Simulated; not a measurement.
Reactions of C$_{2}$H$_{5}$BClFO, SMILES `CC(Cl)OBF`.

Program: an electronic-structure code. Geometries: PBE0-D4/def2-TZVP. ΔE: electronic, gas phase. CCSD(T)/CBS is the MP2 limit (def2-TZVPP, def2-QZVPP) plus CCSD(T) − MP2 in def2-TZVPP, frozen cores. This one scheme is used for every species, atoms too. For atomizations the MP2-based limit and the directly extrapolated one differ by several kJ/mol either way, and by 10 to 25 for some Ge, Se and Sn compounds, so smaller differences from it don't rank the levels. Functionals use def2-TZVPP. B3LYP here is the variant with VWN-RPA as its local correlation; programs differ in this. Open shells (•) are unrestricted, without spin–orbit coupling. Spin–orbit coupling would lower the free atoms: a little for B, C, Cl, F, O. def2 core potentials past Kr. For I, Se outer-core shells are correlated without core-valence functions, so the limit isn't a true one: a few kJ/mol of doubt a bond, and 10 to 20 or more in all where bonds break to atoms. Scalar relativity is left out up to krypton. Each species was taken in one conformer, which may not be the lowest.

| reaction | CCSD(T)/CBS(def2) (kcal/mol) |
| --- | --- |
| `CC(Cl)OBF` + `O[SiH3]` → `FBO[SiH3]` + `CC(O)Cl` | ? |
| `CC(Cl)OBF` + CH₃OH → `OCBF` + `CC(O)Cl` | ? |
| `CC(Cl)OBF` + H₂ → `CCOBF` + HCl | -16.0 |
| `CC(Cl)OBF` → `CC(O)(F)BCl` | 48.7 |
| `CC(Cl)OBF` + `CCO` → `CCOBF` + `CC(O)Cl` | ? |
| `CC(Cl)OBF` + HI → `CC(Cl)I` + `OBF` | -6.0 |
| `CC(Cl)OBF` → B• + 2 C• + Cl• + F• + 5 H• + O• | 1058.9 |
| `CC(Cl)OBF` + `CC` → `CCC(C)Cl` + `OBF` | -11.4 |
| `CC(Cl)OBF` + `C[Si](C)(C)O` → `C[Si](C)(C)OBF` + `CC(O)Cl` | -4.0 |
| `CC(Cl)OBF` + `C[SeH]` → `C[Se]BF` + `CC(O)Cl` | 15.5 |

(1) Fill in the missing values. (Estimate.)

Largest T1 diagnostic: 0.014, for B•.

Results:

(1) The calculation gave: `CC(Cl)OBF` + `O[SiH3]` → `FBO[SiH3]` + `CC(O)Cl`: -2.2 kcal/mol; `CC(Cl)OBF` + CH₃OH → `OCBF` + `CC(O)Cl`: +32.9 kcal/mol; `CC(Cl)OBF` + `CCO` → `CCOBF` + `CC(O)Cl`: -3.2 kcal/mol.

Wall-clock times of runs on species here (2 to 17 atoms): PBE0-D4/def2-TZVPP single point (20 runs), 0.05 to 9 s each on 2 to 4 threads, plus one NVIDIA H100 GPU for one of the runs; PBE0-D4/def2-TZVP vibrational analysis (17 runs), 0.15 s to 3.8 min each on 2 to 4 threads, plus one NVIDIA H100 GPU for one of the runs. They ran on various AMD EPYC, Arm Neoverse and Intel Xeon processors (where recorded). Some hosts and some GPUs were shared, so the times are rough. The program was a development build.
